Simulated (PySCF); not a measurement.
From one molecule to another.

First species: (chloromethyl)cyclopropane, C4H7Cl.
Numbering: `[Cl:1][CH2:2][CH:3]1[CH2:4][CH2:5]1` (hydrogens: H6, H7 on C2; H8 on C3; H9, H10 on C4; H11, H12 on C5)

Structure used (PBE0-D3(BJ)/def2-SVP), in Å, numbered top down from 1:
```xyz
12
C4H7Cl angstrom
Cl     2.6582    0.1686   -0.7146
C      1.3089   -0.5110    0.2568
C     -0.0107   -0.3311   -0.4228
C     -0.7063    0.9930   -0.3596
C     -1.2472   -0.1686    0.4181
H      1.3287    0.0031    1.2285
H      1.5425   -1.5723    0.4201
H     -0.1172   -0.8982   -1.3532
H     -0.2089    1.7968    0.1911
H     -1.2519    1.3293   -1.2445
H     -2.1666   -0.6494    0.0744
H     -1.1295   -0.1603    1.5058
```

Second species: Zr(C5H4OMe)Cl3, C₆H₇Cl₃OZr (singlet state).
Bonds: Zr1–C2, Zr1–C5, Zr1–C6, Zr1–C7, Zr1–C8, Zr1–Cl16, Zr1–Cl17, Zr1–Cl18, C2–O3, C2–C5, C2–C8, O3–C4, C5–C6, C6–C7, C7–C8. Hydrogens: H9, H10, H11 on C4; H12 on C5; H13 on C6; H14 on C7; H15 on C8.

Levels: B3LYP/def2-SVPD for HOMO energy, LUMO energy, HOMO–LUMO gap and static isotropic polarisability; TDDFT B3LYP/def2-SVPD for lowest singlet excitation; TDA B3LYP/def2-SVPD for lowest triplet excitation (Tamm–Dancoff). Geometries: PBE0-D3(BJ)/def2-SVP. Each structure is a single optimised conformer of the isolated species (atoms past krypton carry core potentials, spin–orbit coupling is left out); the electronic structure was computed with PySCF and density fitting.

The conformers computed, where there is a choice (atom-mapped SMILES and torsion angles):
- `[Cl:1][CH2:2][CH:3]1[CH2:4][CH2:5]1`: Cl1–C2–C3–C4 -79°

Values for the first species:

```
HOMO energy                              : -8.00 eV
LUMO energy                              : 0.23 eV
HOMO–LUMO gap                            : 8.23 eV
Lowest singlet excitation                : 7.11 eV
Lowest triplet excitation (Tamm–Dancoff) : 6.51 eV
Static isotropic polarisability          : 62.3 au
```

Question: Estimate the same properties for the second species, and the change in each.

Answer: 
```
                                property     first    second  second less first
                             HOMO energy  -8.00 eV  -7.06 eV           +0.94 eV
                             LUMO energy   0.23 eV  -2.27 eV           -2.50 eV
                           HOMO–LUMO gap   8.23 eV   4.79 eV           -3.44 eV
               lowest singlet excitation   7.11 eV   3.86 eV           -3.25 eV
lowest triplet excitation (Tamm–Dancoff)   6.51 eV   3.49 eV           -3.02 eV
         static isotropic polarisability   62.3 au  150.9 au           +88.6 au
```

On the first: The 10 singlets span 7.11 to 8.28 eV, and their oscillator strengths add up to 0.23. The vertical singlet–triplet gap S1 − T1 is 0.60 eV (TDDFT singlet less Tamm–Dancoff triplet; S1: HOMO→LUMO, weight 0.76; T1: HOMO→LUMO, weight 0.39, beside HOMO−1→LUMO, weight 0.35).

On the second: The vertical singlet–triplet gap S1 − T1 is 0.37 eV (TDDFT singlet less Tamm–Dancoff triplet; S1: HOMO→LUMO, weight 0.87; T1: HOMO→LUMO, weight 0.98). The polarisability is 22.36 Å³ as a volume (1 au = 0.148185 Å³). Atoms past krypton carry effective core potentials; spin–orbit coupling is left out.

Time and hardware: of two timed runs behind this (TDDFT B3LYP/def2-SVPD; inputs of 12 to 18 atoms), the shorter took 93 s of wall time and the longer 5.6 min, on one thread of Intel Xeon at 2.5 GHz (where recorded). Some hosts were shared with other jobs.
